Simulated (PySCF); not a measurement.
Members of the series diradicals and antiaromatic rings; each row names its spin state. Isolated molecules, 0 K electronic values unless said otherwise. One relaxed conformer stands for each flexible species; it need not be the lowest. Strings in code marks are SMILES.

B3LYP has the VWN-RPA correlation part, as in Gaussian. 

A: multiplicity 3 (`[CH2]S[CH2]` (excited triplet))
B: multiplicity 3 (`C1=C[CH+]C=C1` (lower triplet))
C: multiplicity 3 (`B1C=CC=C1` (excited triplet))

Question: Rank these by highest occupied spin orbital (lowest first), as B3LYP-D3(BJ)/def2-TZVP (PySCF) gives it.

Answer: B (-13.26 eV), C (-5.64 eV), A (-4.63 eV)
